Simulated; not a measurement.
Values are calculated unless marked as measured or tabulated.
Initial-state core-level shifts of the curium ion Cm2+ when its valence configuration changes from [Rn] 5f8. Code: a radial shooting solver on a logarithmic mesh with Libxc functionals. Model: scalar-relativistic Kohn-Sham, BLYP, spin-unpolarised, spherical densities, point nucleus. Shifts are changes of the shell-averaged eigenvalues in eV (positive: less bound).

valence,2p,3d,4f,5p
5f7.5 7s0.5,-3.142,-3.274,-3.270,-3.190
5f7 7s1,-6.526,-6.806,-6.789,-6.602
5f6 7s1 7p1,-15.382,-16.002,-15.933,-15.430
5f6 7p2,-16.818,-17.437,-17.368,-16.860
5f6 7s2,-13.903,-14.525,-14.456,-13.958
5f4 7s2 7p2,-33.502,-34.979,-34.665,-33.099
5f7 6d1,-4.938,-5.243,-5.240,-5.044
5f5 7s2 7p1,-23.437,-24.458,-24.292,-23.338
5f6 6d1 7p1,-13.515,-14.164,-14.119,-13.625

Timing: 10 timed runs behind this took 0.18 to 0.2 s of wall time each (median 0.2 s), on one thread (processor not recorded).
